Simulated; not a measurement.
Species: nanodot Si35H35(methyl), monohydride site nearest the centre (charge 0, multiplicity 1).

Level of theory: PBE-D3(BJ)/def2-SVP run with an electronic-structure code. No frequencies were computed at this level.

Input:
```yaml
crystal:
  periodic: [false, false, false]
  atoms:
    - { symbol: Si, position_ang: [0.16884, 0.168876, -0.061494] }
    - { symbol: Si, position_ang: [-1.209539, -1.206684, 1.32133] }
    - { symbol: Si, position_ang: [-1.217201, 1.541313, -1.445292] }
    - { symbol: Si, position_ang: [1.548324, -1.220081, -1.435322] }
    - { symbol: Si, position_ang: [1.545926, 1.553003, 1.322675] }
    - { symbol: Si, position_ang: [-2.535408, -2.540219, -0.141394] }
    - { symbol: Si, position_ang: [-2.538568, 0.089789, -2.764212] }
    - { symbol: Si, position_ang: [-2.541195, 0.237766, 2.645264] }
    - { symbol: Si, position_ang: [-2.541352, 2.865552, 0.001476] }
    - { symbol: Si, position_ang: [0.103573, -2.547649, -2.755473] }
    - { symbol: Si, position_ang: [0.231631, -2.531399, 2.655717] }
    - { symbol: Si, position_ang: [0.234729, 2.863163, -2.767517] }
    - { symbol: Si, position_ang: [0.090246, 2.8752, 2.640822] }
    - { symbol: Si, position_ang: [2.86891, -2.53699, 0.02145] }
    - { symbol: Si, position_ang: [2.8727, 0.228674, -2.758484] }
    - { symbol: Si, position_ang: [2.865032, 0.104238, 2.651398] }
    - { symbol: Si, position_ang: [2.870252, 2.873241, -0.126307] }
    - { symbol: Si, position_ang: [-3.982134, -1.159341, -1.400008] }
    - { symbol: Si, position_ang: [-3.965948, 1.490469, 1.262193] }
    - { symbol: Si, position_ang: [-1.147893, -3.98867, -1.390751] }
    - { symbol: Si, position_ang: [-1.157231, -1.17324, -4.178788] }
    - { symbol: Si, position_ang: [-1.168432, 1.500973, 4.069144] }
    - { symbol: Si, position_ang: [-1.16745, 4.294254, 1.257984] }
    - { symbol: Si, position_ang: [1.491299, -3.959166, 1.282084] }
    - { symbol: Si, position_ang: [1.487216, -1.151164, 4.079183] }
    - { symbol: Si, position_ang: [1.495505, 1.482772, -4.186237] }
    - { symbol: Si, position_ang: [1.491743, 4.290683, -1.390902] }
    - { symbol: Si, position_ang: [4.290861, -1.156626, 1.27851] }
    - { symbol: Si, position_ang: [4.293859, 1.491965, -1.380971] }
    - { symbol: Si, position_ang: [-5.359316, 0.172341, -0.066365] }
    - { symbol: Si, position_ang: [0.181901, -5.359064, -0.048251] }
    - { symbol: Si, position_ang: [0.16908, 0.152741, -5.566393] }
    - { symbol: Si, position_ang: [0.157008, 0.177783, 5.458686] }
    - { symbol: Si, position_ang: [0.161858, 5.676435, -0.067606] }
    - { symbol: Si, position_ang: [5.67634, 0.167756, -0.048505] }
    - { symbol: H, position_ang: [-3.365556, 0.965951, -3.622411] }
    - { symbol: H, position_ang: [-3.389181, -0.638132, 3.48494] }
    - { symbol: H, position_ang: [-3.390999, 3.707857, -0.868181] }
    - { symbol: H, position_ang: [0.983953, -3.376021, -3.608] }
    - { symbol: H, position_ang: [-0.646135, -3.377617, 3.495205] }
    - { symbol: H, position_ang: [-0.62921, 3.714902, -3.613324] }
    - { symbol: H, position_ang: [0.953699, 3.721007, 3.493196] }
    - { symbol: H, position_ang: [3.715892, -3.388465, -0.841855] }
    - { symbol: H, position_ang: [3.728468, -0.63713, -3.598298] }
    - { symbol: H, position_ang: [3.706383, 0.972067, 3.503736] }
    - { symbol: H, position_ang: [3.712883, 3.719933, 0.74618] }
    - { symbol: H, position_ang: [-4.817776, -2.010208, -2.277968] }
    - { symbol: H, position_ang: [-4.80051, 2.356015, 2.124744] }
    - { symbol: H, position_ang: [-1.99437, -4.828685, -2.268767] }
    - { symbol: H, position_ang: [-2.016097, -2.03659, -5.017815] }
    - { symbol: H, position_ang: [-2.040822, 2.363759, 4.896024] }
    - { symbol: H, position_ang: [-2.036684, 5.120855, 2.124084] }
    - { symbol: H, position_ang: [2.354798, -4.789575, 2.150678] }
    - { symbol: H, position_ang: [2.348176, -2.018991, 4.912749] }
    - { symbol: H, position_ang: [2.365168, 2.350554, -5.010317] }
    - { symbol: H, position_ang: [2.358976, 5.125467, -2.250572] }
    - { symbol: H, position_ang: [5.115214, -2.021489, 2.151104] }
    - { symbol: H, position_ang: [5.13089, 2.357193, -2.240479] }
    - { symbol: H, position_ang: [-6.278374, 0.987889, -0.877515] }
    - { symbol: H, position_ang: [-6.274927, -0.647412, 0.745656] }
    - { symbol: H, position_ang: [1.003689, -6.27699, -0.854395] }
    - { symbol: H, position_ang: [-0.638222, -6.275848, 0.762049] }
    - { symbol: H, position_ang: [0.990588, -0.655531, -6.482436] }
    - { symbol: H, position_ang: [-0.640404, 0.973551, -6.482054] }
    - { symbol: H, position_ang: [0.968727, 0.994059, 6.376208] }
    - { symbol: H, position_ang: [-0.66076, -0.637531, 6.372178] }
    - { symbol: H, position_ang: [0.97263, 6.59189, 0.752166] }
    - { symbol: H, position_ang: [-0.654875, 6.591933, -0.881112] }
    - { symbol: H, position_ang: [6.590596, 0.981399, 0.769731] }
    - { symbol: H, position_ang: [6.593017, -0.652818, -0.856835] }
    - { symbol: C, position_ang: [-3.606296, -3.609535, 1.022075] }
    - { symbol: H, position_ang: [-4.26912, -4.271442, 0.472812] }
    - { symbol: H, position_ang: [-4.222812, -2.987878, 1.664677] }
    - { symbol: H, position_ang: [-2.985588, -4.226892, 1.6648] }
basis:
  gaussian: { orbitals: def2-svp }
hamiltonian:
  xc: pbe
  dispersion: d3bj
relax:
  max_steps: 150
  f_tol: 0.02
scf:
  lower_state_search: "off"
```

Output:

```
Functional definition: PBE
these checks for a lower state are left out or cut short: stability, starts, cluster_reference, orbital_swaps, neighbouring_geometries, increment
9222 factors; their error is unknown
mean field evaluation 1: about -277144.0163 eV, gradient 6.5e1 eV
mean field evaluation 2: about -277127.4155 eV, gradient 9.7e1 eV
mean field evaluation 4: about -277156.4671 eV, gradient 2.2e1 eV
mean field evaluation 8: about -277158.0311 eV, gradient 7.9e-1 eV
mean field evaluation 16: about -277156.9676 eV, gradient 1.9e-2 eV
mean field -277156.96763335 eV, -10185.3306967855 hartree, gradient 8.6e-6 eV, S^2 0.000000; 0 other end points of the search recorded, 0 dependent functions left out
reference -277156.96773792 eV, -10185.3307006283 hartree; 267, 267 occupied and 567, 567 virtual orbitals, 9222 factors
relax step   1: F+E_penalty+E_count = -277163.43564389 eV  Δ(F+E_penalty+E_count) = +0.000e0 eV  max|allowed force component| = 7.270e-1 eV/Å  Δτ_max = 0.0000 Å  (25 SCF iters, accepted)
these checks for a lower state are left out or cut short: stability, starts, cluster_reference, orbital_swaps, neighbouring_geometries, increment
9222 factors; their error is unknown
mean field evaluation 32: about -277157.6704 eV, gradient 4.4e-1 eV
mean field -277157.67089320 eV, -10185.3565411082 hartree, gradient 3.2e-6 eV, S^2 0.000000; 0 other end points of the search recorded, 0 dependent functions left out
reference -277157.67099783 eV, -10185.3565449535 hartree; 267, 267 occupied and 567, 567 virtual orbitals, 9222 factors
relax step   2: F+E_penalty+E_count = -277164.17804859 eV  Δ(F+E_penalty+E_count) = -7.424e-1 eV  max|allowed force component| = 4.761e-1 eV/Å  Δτ_max = 0.1950 Å  (25 SCF iters, accepted)
these checks for a lower state are left out or cut short: stability, starts, cluster_reference, orbital_swaps, neighbouring_geometries, increment
9222 factors; their error is unknown
mean field -277157.97626336 eV, -10185.3677632546 hartree, gradient 2.0e-6 eV, S^2 0.000000; 0 other end points of the search recorded, 0 dependent functions left out
reference -277157.97636826 eV, -10185.3677671097 hartree; 267, 267 occupied and 567, 567 virtual orbitals, 9222 factors
relax step   3: F+E_penalty+E_count = -277164.48496927 eV  Δ(F+E_penalty+E_count) = -3.069e-1 eV  max|allowed force component| = 5.999e-2 eV/Å  Δτ_max = 0.0810 Å  (22 SCF iters, accepted)
these checks for a lower state are left out or cut short: stability, starts, cluster_reference, orbital_swaps, neighbouring_geometries, increment
9222 factors; their error is unknown
mean field -277157.98113503 eV, -10185.3679422853 hartree, gradient 2.1e-6 eV, S^2 0.000000; 0 other end points of the search recorded, 0 dependent functions left out
reference -277157.98124000 eV, -10185.3679461430 hartree; 267, 267 occupied and 567, 567 virtual orbitals, 9222 factors
relax step   4: F+E_penalty+E_count = -277164.49207868 eV  Δ(F+E_penalty+E_count) = -7.109e-3 eV  max|allowed force component| = 3.281e-2 eV/Å  Δτ_max = 0.0174 Å  (22 SCF iters, accepted)
these checks for a lower state are left out or cut short: stability, starts, cluster_reference, orbital_swaps, neighbouring_geometries, increment
9222 factors; their error is unknown
mean field -277157.98060541 eV, -10185.3679228220 hartree, gradient 2.0e-6 eV, S^2 0.000000; 0 other end points of the search recorded, 0 dependent functions left out
reference -277157.98071040 eV, -10185.3679266805 hartree; 267, 267 occupied and 567, 567 virtual orbitals, 9222 factors
relax step   5: F+E_penalty+E_count = -277164.49287279 eV  Δ(F+E_penalty+E_count) = -7.941e-4 eV  max|allowed force component| = 7.398e-3 eV/Å  Δτ_max = 0.0077 Å  (23 SCF iters, accepted)
Total energy: -277164.49297779 eV, -10185.6072480928 hartree
Atom 0 at     0.171882     0.171915    -0.063995 Å, force    -0.002090    -0.002072    -0.001970 eV/Å
Atom 1 at    -1.191304    -1.188480     1.276540 Å, force     0.001816     0.001829    -0.000515 eV/Å
Atom 2 at    -1.185621     1.522952    -1.423537 Å, force     0.002140     0.000001     0.000586 eV/Å
Atom 3 at     1.529709    -1.188445    -1.413890 Å, force    -0.000013     0.002123     0.000605 eV/Å
Atom 4 at     1.521798     1.528670     1.298280 Å, force    -0.003337    -0.003340    -0.000595 eV/Å
Atom 5 at    -2.564103    -2.568334    -0.049561 Å, force    -0.003819    -0.003811     0.007398 eV/Å
Atom 6 at    -2.539033     0.155025    -2.779495 Å, force     0.001699     0.000303     0.000102 eV/Å
Atom 7 at    -2.547644     0.170131     2.639998 Å, force     0.000427     0.000209    -0.001067 eV/Å
Atom 8 at    -2.548879     2.876765    -0.062834 Å, force    -0.000513    -0.000236    -0.000536 eV/Å
Atom 9 at     0.168676    -2.548345    -2.770259 Å, force     0.000307     0.001603     0.000078 eV/Å
Atom 10 at     0.164163    -2.537950     2.649863 Å, force     0.000132     0.000353    -0.001154 eV/Å
Atom 11 at     0.180074     2.879964    -2.778072 Å, force    -0.000029     0.000831     0.000928 eV/Å
Atom 12 at     0.149887     2.882379     2.650445 Å, force     0.001305    -0.000044     0.000307 eV/Å
Atom 13 at     2.880408    -2.544832    -0.043193 Å, force    -0.000292    -0.000467    -0.000531 eV/Å
Atom 14 at     2.889492     0.174184    -2.768698 Å, force     0.000819    -0.000038     0.000898 eV/Å
Atom 15 at     2.872469     0.163661     2.660392 Å, force     0.000055     0.001278     0.000261 eV/Å
Atom 16 at     2.881603     2.885148    -0.063046 Å, force    -0.001172    -0.001127     0.000868 eV/Å
Atom 17 at    -3.905517    -1.199375    -1.420881 Å, force     0.002817    -0.001482     0.000028 eV/Å
Atom 18 at    -3.924888     1.519223     1.285773 Å, force    -0.002307     0.000553    -0.002352 eV/Å
Atom 19 at    -1.188396    -3.912215    -1.411703 Å, force    -0.001514     0.002779     0.000045 eV/Å
Atom 20 at    -1.177956    -1.194126    -4.149821 Å, force     0.001191     0.001327    -0.002927 eV/Å
Atom 21 at    -1.202316     1.523508     4.021447 Å, force    -0.000309     0.000987     0.000981 eV/Å
Atom 22 at    -1.197291     4.254988     1.288802 Å, force    -0.000197    -0.000199     0.000365 eV/Å
Atom 23 at     1.519961    -3.918072     1.305311 Å, force     0.000788    -0.002300    -0.002481 eV/Å
Atom 24 at     1.510633    -1.185672     4.031303 Å, force     0.000955    -0.000303     0.001010 eV/Å
Atom 25 at     1.533650     1.521176    -4.147443 Å, force     0.000545     0.000754    -0.000364 eV/Å
Atom 26 at     1.525191     4.255861    -1.417512 Å, force     0.000487     0.000964    -0.000138 eV/Å
Atom 27 at     4.251835    -1.186453     1.308553 Å, force    -0.000164    -0.000423     0.000186 eV/Å
Atom 28 at     4.258832     1.525836    -1.407983 Å, force     0.000941     0.000467    -0.000122 eV/Å
Atom 29 at    -5.284137     0.155126    -0.071898 Å, force    -0.000126    -0.001071    -0.001014 eV/Å
Atom 30 at     0.163943    -5.284074    -0.053672 Å, force    -0.001247    -0.000192    -0.000910 eV/Å
Atom 31 at     0.179652     0.162615    -5.516616 Å, force     0.000781     0.000331     0.000010 eV/Å
Atom 32 at     0.152216     0.171977     5.396265 Å, force    -0.000384    -0.000510    -0.000685 eV/Å
Atom 33 at     0.162833     5.622682    -0.065058 Å, force    -0.000292    -0.000000    -0.000022 eV/Å
Atom 34 at     5.622581     0.169460    -0.046417 Å, force    -0.000003     0.000003     0.000105 eV/Å
Atom 35 at    -3.398761     1.049180    -3.644520 Å, force    -0.001097    -0.000606     0.001819 eV/Å
Atom 36 at    -3.411323    -0.725686     3.501022 Å, force     0.000841    -0.000373    -0.001289 eV/Å
Atom 37 at    -3.411327     3.736449    -0.959441 Å, force     0.001283    -0.000020    -0.001388 eV/Å
Atom 38 at     1.067187    -3.409668    -3.629163 Å, force    -0.000632    -0.001088     0.001841 eV/Å
Atom 39 at    -0.733698    -3.399669     3.510714 Å, force    -0.000263     0.000787    -0.001211 eV/Å
Atom 40 at    -0.710829     3.742337    -3.643661 Å, force    -0.001401    -0.000991     0.000337 eV/Å
Atom 41 at     1.039107     3.746019     3.516602 Å, force     0.001461    -0.000378    -0.001011 eV/Å
Atom 42 at     3.744695    -3.409290    -0.933417 Å, force    -0.000033     0.001267    -0.001475 eV/Å
Atom 43 at     3.756076    -0.718672    -3.628045 Å, force    -0.000999    -0.001368     0.000345 eV/Å
Atom 44 at     3.731618     1.057255     3.526515 Å, force    -0.000363     0.001425    -0.001050 eV/Å
Atom 45 at     3.742071     3.749877     0.830604 Å, force    -0.001222    -0.001202     0.000922 eV/Å
Atom 46 at    -4.764411    -2.077026    -2.305890 Å, force     0.000817     0.000180    -0.000203 eV/Å
Atom 47 at    -4.779685     2.402523     2.166897 Å, force     0.000856    -0.000049     0.000717 eV/Å
Atom 48 at    -2.061754    -4.775532    -2.296658 Å, force     0.000229     0.000864    -0.000239 eV/Å
Atom 49 at    -2.058459    -2.079061    -5.003596 Å, force     0.000042     0.000131     0.000040 eV/Å
Atom 50 at    -2.091076     2.406582     4.868506 Å, force    -0.000168     0.000248     0.000372 eV/Å
Atom 51 at    -2.083182     5.107660     2.169303 Å, force    -0.000258    -0.000083     0.000129 eV/Å
Atom 52 at     2.401410    -4.768521     2.192478 Å, force    -0.000052     0.000888     0.000730 eV/Å
Atom 53 at     2.391917    -2.069971     4.884866 Å, force     0.000282    -0.000232     0.000309 eV/Å
Atom 54 at     2.418165     2.403926    -4.999234 Å, force     0.000304     0.000352     0.000017 eV/Å
Atom 55 at     2.409423     5.109823    -2.298445 Å, force     0.000464    -0.000197    -0.000062 eV/Å
Atom 56 at     5.102472    -2.068103     2.195261 Å, force    -0.000031    -0.000242     0.000083 eV/Å
Atom 57 at     5.114840     2.408210    -2.288790 Å, force    -0.000248     0.000444    -0.000150 eV/Å
Atom 58 at    -6.179857     1.011948    -0.933023 Å, force    -0.001546     0.000051     0.000306 eV/Å
Atom 59 at    -6.162757    -0.711633     0.799163 Å, force     0.001015    -0.000009     0.000083 eV/Å
Atom 60 at     1.026457    -6.179718    -0.909187 Å, force    -0.000057    -0.001691     0.000322 eV/Å
Atom 61 at    -0.703974    -6.162800     0.816125 Å, force    -0.000095     0.001288     0.000167 eV/Å
Atom 62 at     1.046866    -0.701381    -6.399750 Å, force     0.000197     0.000053    -0.000299 eV/Å
Atom 63 at    -0.684371     1.027679    -6.401843 Å, force     0.000133     0.000022    -0.000727 eV/Å
Atom 64 at     1.014660     1.038763     6.281350 Å, force    -0.000236    -0.000221    -0.000253 eV/Å
Atom 65 at    -0.714334    -0.692503     6.279738 Å, force    -0.000009    -0.000072     0.000435 eV/Å
Atom 66 at     1.024403     6.507960     0.802386 Å, force    -0.000011     0.000542     0.000023 eV/Å
Atom 67 at    -0.700533     6.505629    -0.933099 Å, force     0.000015     0.000328     0.000019 eV/Å
Atom 68 at     6.505385     1.034711     0.819879 Å, force     0.000341    -0.000010     0.000122 eV/Å
Atom 69 at     6.508000    -0.697037    -0.908808 Å, force     0.000530     0.000140    -0.000004 eV/Å
Atom 70 at    -3.643945    -3.646299     1.092581 Å, force     0.001908     0.001936     0.000612 eV/Å
Atom 71 at    -4.303052    -4.306839     0.494024 Å, force     0.000584     0.000388     0.001104 eV/Å
Atom 72 at    -4.277160    -3.005807     1.739483 Å, force    -0.001162    -0.000674     0.000555 eV/Å
Atom 73 at    -3.004473    -4.277992     1.741989 Å, force    -0.000820    -0.000909     0.000572 eV/Å
Dipole moment:    -0.129762    -0.129739     0.064717 e Å
Checks for a lower state left out: stability, starts, cluster_reference, orbital_swaps, neighbouring_geometries, increment
```

Cost: very roughly 16 core-minutes.
